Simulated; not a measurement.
Consider the redistribution: `C=[C]([AlH2])BO` + `O[SiH2][NH][AlH2]` → `OB[NH][AlH2]` + `C=[C]([AlH2])[SiH2]O`.

Isolated molecules relaxed with PBE0-D4/def2-TZVP; ΔE leaves out vibrations. CCSD(T)/CBS is the MP2 limit (def2-TZVPP, def2-QZVPP) plus CCSD(T) − MP2 in def2-TZVPP, frozen cores. DFT in def2-TZVPP. One conformer a species, not always the lowest.

| level | ΔE (eV) |
| --- | --- |
| r2SCAN-D4 | -0.31 |
| BLYP | -0.29 |
| CAM-B3LYP | -0.29 |
| HF/def2-SVP | -0.35 |
| MP2/def2-SVP | -0.36 |
| HF/def2-TZVPP | -0.26 |
| CCSD/def2-TZVPP | -0.28 |
| HF/CBS(def2) | -0.25 |

Task: What does CCSD(T)/CBS give? (Estimate.)

Result: Computed: -0.29 eV. The listed levels differ from it by -0.02, 0.00, 0.00, -0.06, -0.07, 0.03, 0.01, 0.04 eV.

Largest T1 diagnostic among the species: 0.013.

Leaving LDA and LC-ωPBE aside and taking each functional with its dispersion term where it has one, the values, not all of them listed here, spread over 0.06 eV, from PBE-D4 to B2PLYP. LDA lies −0.04 eV from PBE without D4. At CCSD(T), def2-SVP lies −0.07 eV from the extrapolated value and def2-TZVPP −0.00 eV.

CCSD(T)/CBS has its own doubt, a few kJ/mol and more with outer-core shells, so smaller differences from it don't rank the levels.

Wall-clock times of runs on species here (9 to 12 atoms): PBE-D4/def2-TZVPP single point (4 runs), 2.5 to 3 s each; PBE0-D4/def2-TZVP vibrational analysis (4 runs), 1.8 to 2.9 min each. They ran on 2 to 4 threads of various AMD EPYC and Arm Neoverse processors (where recorded). Some hosts were shared with other jobs. The program was a development build.
